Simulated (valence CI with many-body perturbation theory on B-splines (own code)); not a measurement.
**E1 line list for Rf XXIV**

Calculated by relativistic CI+MBPT: three valence electrons over a frozen Dirac-Fock core [Xe] 4f14 5d10, a basis of 7 s, 7 p, 7 d, 7 f, 4 g, 2 h functions for each j, with the one-electron correlation potential Σ1 (screened to all orders), the two-electron term Σ2, the three-electron term Σ3, Breit, model QED; selected single and double excitations, second order for the rest, scaled by the run's own slope (own B-spline code, finite nucleus).

No measured spectrum was set against this ion. As an estimate, terms of the open shell hold to a few per cent of their energy, and close levels can change places; configurations with another count of f electrons can be misplaced by thousands of cm⁻¹. Excitations out of the core, of the other parity, are not computed and may begin above about 131 eV (a cautious bound); beyond it only levels of the ground parity were kept, without lifetimes. The start configuration was taken from a lighter ion of the sequence.

Lines 101 to 150 of 525 in falling wavelength, among levels below 1052700 cm⁻¹, chosen from the strongest by gf and those to the six lowest levels. Wavelengths and rates use the calculated energies, so an error of 2000 cm⁻¹ moves a line at 30.52 nm by 0.61 % and its rate by three times that or more. Electric multipoles are in the length gauge, E1 and E2 with the static RPA response of the core. Weak lines are less certain than strong ones. Lines between different terms over intervals too small for the method are left out, as are lines whose strength nearly cancels. The highest levels of a list are the least certain. Branching is blank where the lifetime is uncertain.

Levels are named by their leading jj configuration (3d3/2^4 stands for four electrons in 3d with j = 3/2), which in mixed levels can hold well under half, so a name can repeat and another be missing. Letters in brackets count levels of one name in rising energy.

```
λ vac (nm)                           Upper                        Lower   A (s⁻¹)  log gf  Branch %
     30.52   (5f5/2 5f7/2 6p1/2) J=9/2 [b]  (5f5/2 5f7/2 6s) J=11/2 [a]  2.93e+09   -0.39      24.0
     30.50   (5f7/2 6p1/2 6p3/2) J=9/2 [a]   (5f7/2 6s 6p3/2) J=9/2 [a]  1.62e+09   -0.64       1.1
     30.48   (5f5/2 5f7/2 6p1/2) J=7/2 [b]   (5f5/2 5f7/2 6s) J=9/2 [a]  2.70e+09   -0.52      21.7
     30.44           (5f5/2 6p1/2^2) J=5/2       (5f5/2 6s 6p1/2) J=3/2  5.88e+09   -0.31      20.0
     30.43       (5f5/2 6p1/2 6p3/2) J=9/2       (5f5/2 6s 6p3/2) J=9/2  5.74e+09   -0.10       5.7
     30.42   (5f7/2 6p1/2 6p3/2) J=7/2 [a]   (5f7/2 6s 6p3/2) J=7/2 [a]  2.55e+09   -0.55       1.7
     30.38           (5f7/2 6p1/2^2) J=7/2   (5f7/2 6s 6p1/2) J=7/2 [b]  9.72e+09    0.03      32.3
     30.33   (5f5/2 5f7/2 6p1/2) J=3/2 [b]   (5f5/2 5f7/2 6s) J=5/2 [b]  1.40e+09   -1.11      11.2
     30.33   (5f7/2 6p1/2 6p3/2) J=5/2 [a]   (5f7/2 6s 6p3/2) J=7/2 [a]  6.47e+09   -0.27       4.9
     30.32   (5f5/2 5f7/2 6p1/2) J=3/2 [b]   (5f5/2 5f7/2 6s) J=3/2 [a]  1.88e+09   -0.98      15.0
     30.26      (6s 6p1/2 6p3/2) J=3/2 [b]           (6s^2 6p3/2) J=3/2  6.01e+09   -0.48       4.2
     30.23   (5f7/2 6p1/2 6p3/2) J=9/2 [a]      (5f7/2 6s 6p3/2) J=11/2  8.46e+09    0.06       5.6
     30.22           (5f7/2 6p1/2^2) J=7/2       (5f7/2 6s 6p1/2) J=5/2  6.17e+09   -0.17      20.5
     30.22          (6s 6p1/2 6p3/2) J=1/2           (6s^2 6p3/2) J=3/2  6.90e+09   -0.72       3.0
     30.05   (5f5/2 6p1/2 6p3/2) J=5/2 [b]   (5f5/2 6s 6p3/2) J=3/2 [a]  3.17e+09   -0.59       3.1
     30.01   (5f5/2 6p1/2 6p3/2) J=3/2 [a]   (5f5/2 6s 6p3/2) J=5/2 [a]  3.01e+09   -0.79       1.9
     29.96   (5f7/2 6p1/2 6p3/2) J=7/2 [b]   (5f7/2 6s 6p3/2) J=9/2 [a]  1.68e+09   -0.74       1.6
     29.94   (5f5/2 6p1/2 6p3/2) J=7/2 [b]       (5f5/2 6s 6p3/2) J=9/2  8.85e+09   -0.02       6.7
     29.92           (5f5/2 6p1/2^2) J=5/2       (5f5/2 6s 6p1/2) J=7/2  1.26e+10    0.00      42.6
     29.87          (5f7/2^2 6p1/2) J=11/2  (5f5/2 5f7/2 6s) J=11/2 [b]  4.95e+08   -1.10       4.1
     29.81   (5f7/2 6p1/2 6p3/2) J=9/2 [b]   (5f7/2 6s 6p3/2) J=9/2 [a]  3.99e+09   -0.27       4.0
     29.81           (5f7/2 6p1/2^2) J=7/2       (5f7/2 6s 6p1/2) J=9/2  1.24e+10    0.12      41.3
     29.79   (5f7/2 6p1/2 6p3/2) J=7/2 [b]   (5f7/2 6s 6p3/2) J=7/2 [a]  1.81e+09   -0.72       1.7
     29.69   (5f5/2 6p1/2 6p3/2) J=3/2 [b]       (5f5/2 6s 6p3/2) J=1/2  3.70e+09   -0.71       3.4
     29.64   (5f7/2 6p1/2 6p3/2) J=9/2 [b]   (5f7/2 6s 6p3/2) J=7/2 [a]  1.58e+09   -0.68       1.6
     29.62      (5f5/2 5f7/2 6p1/2) J=13/2  (5f5/2 5f7/2 6s) J=11/2 [a]  4.52e+08   -1.08       3.9
     29.60   (5f5/2 5f7/2 6p1/2) J=7/2 [a]           (5f5/2^2 6s) J=5/2  4.15e+08   -1.36       3.6
     29.56   (5f7/2 6p1/2 6p3/2) J=9/2 [b]      (5f7/2 6s 6p3/2) J=11/2  9.44e+08   -0.91       0.9
     29.53       (5f7/2 6p1/2 6p3/2) J=3/2   (5f7/2 6s 6p3/2) J=5/2 [a]  3.16e+09   -0.78          
     29.49      (5f7/2 6p1/2 6p3/2) J=11/2   (5f7/2 6s 6p3/2) J=9/2 [a]  6.25e+08   -1.01       0.6
     29.43   (5f7/2 6p1/2 6p3/2) J=5/2 [b]   (5f7/2 6s 6p3/2) J=5/2 [a]  1.01e+09   -1.10          
     29.36   (5f5/2 6p1/2 6p3/2) J=5/2 [b]   (5f5/2 6s 6p3/2) J=7/2 [a]  3.78e+09   -0.53       3.7
     29.34       (5f5/2 6p1/2 6p3/2) J=9/2   (5f5/2 6s 6p3/2) J=7/2 [a]  1.18e+09   -0.82       1.2
     29.28   (5f5/2 5f7/2 6p1/2) J=5/2 [a]           (5f5/2^2 6s) J=5/2  1.78e+08   -1.86       1.5
     29.27   (5f5/2 5f7/2 6p1/2) J=5/2 [b]   (5f5/2 5f7/2 6s) J=7/2 [a]  1.13e+09   -1.06       9.2
     29.24      (5f7/2 6p1/2 6p3/2) J=11/2      (5f7/2 6s 6p3/2) J=11/2  6.75e+09    0.02       6.5
     29.09   (5f7/2 6p1/2 6p3/2) J=7/2 [b]   (5f5/2 6s 6p3/2) J=5/2 [b]  9.26e+08   -1.03       0.9
     28.99   (5f7/2 6p1/2 6p3/2) J=5/2 [b]   (5f5/2 6s 6p3/2) J=3/2 [b]  1.33e+09   -1.00          
     28.98  (5f5/2 5f7/2 6p1/2) J=11/2 [a]           (5f5/2^2 6s) J=9/2  7.60e+08   -0.94       6.6
     28.94   (5f5/2 5f7/2 6p1/2) J=9/2 [a]           (5f5/2^2 6s) J=9/2  2.01e+08   -1.60       1.7
     28.81          (5f7/2 6s 6p1/2) J=5/2           (5f5/2 6s^2) J=5/2  2.01e+08   -1.82       3.8
     28.70   (5f5/2 6p1/2 6p3/2) J=3/2 [b]   (5f5/2 6s 6p3/2) J=5/2 [a]  3.45e+09   -0.77       3.2
     28.67      (5f7/2 6s 6p1/2) J=7/2 [b]           (5f5/2 6s^2) J=5/2  2.03e+08   -1.70       3.4
     28.66       (5f5/2 6p1/2 6p3/2) J=1/2   (5f5/2 6s 6p3/2) J=3/2 [a]  5.41e+09   -0.88       4.9
     28.66   (5f5/2 5f7/2 6p1/2) J=7/2 [a]           (5f5/2^2 6s) J=9/2  4.84e+07   -2.32       0.4
     28.49   (5f5/2 5f7/2 6p1/2) J=7/2 [b]           (5f5/2^2 6s) J=5/2  4.20e+08   -1.39       3.4
     28.43           (5f5/2^2 6p1/2) J=1/2           (5f5/2^2 6s) J=3/2  7.34e+07   -2.75       0.6
     28.23           (5f5/2 6p1/2^2) J=5/2   (5f5/2 6s 6p1/2) J=5/2 [a]  1.33e+09   -1.02       4.5
     28.14           (5f7/2 6p1/2^2) J=7/2   (5f7/2 6s 6p1/2) J=7/2 [a]  1.20e+09   -0.94       4.0
     27.96   (5f5/2 5f7/2 6p1/2) J=3/2 [a]           (5f5/2^2 6s) J=5/2  1.11e+08   -2.28       1.0
```

Task: How does gf follow from A for the line at 29.92 nm?

Result: gf = 1.4992 × (2J+1)_upper × A / σ², with σ = 334278 cm⁻¹ and 2J+1 = 6: gf = 1.01.

Timing: the calculation behind this took 4.4 min of wall time on one thread of Intel Xeon at 2.3 GHz. The host was shared with other jobs.
